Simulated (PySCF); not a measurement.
# How methods differ on the ionisation energy of Md⁶⁴⁺

Md⁶⁴⁺ [Kr] 4d1 [4d3/2^1, M_J = 3/2] → Md⁶⁵⁺ [Kr], as a difference of total energies. Computed with PySCF 2.14 in an even-tempered Gaussian basis (15 s from 12 bohr⁻², ratio 2.8; 14 p from 16 bohr⁻², ratio 2.8; 9 d from 16 bohr⁻², ratio 2.8; 3 f from 56 bohr⁻², ratio 3), with the two-component X2C-1e Hamiltonian. Correlated levels: [Ar] 3d10 frozen; the 88 highest virtual spinors dropped. "Screened" scales the spin-orbit matrix elements by Boettger's factors to mimic the two-electron term; Breit and QED terms are absent.

```csv
method,ionisation energy (eV)
GHF (spin-free),4311.6
GMP2 (spin-free),4311.3
GHF (screened spin-orbit),4369.3
GMP2 (screened spin-orbit),4369.2
```

Breit and QED terms and the two-electron picture change are absent.

The spin-free rows lack the spin-orbit shift.

For comparison: 4371 ± 24 eV (theoretical estimate listed by NIST; NIST Atomic Spectra Database, ionization energies).
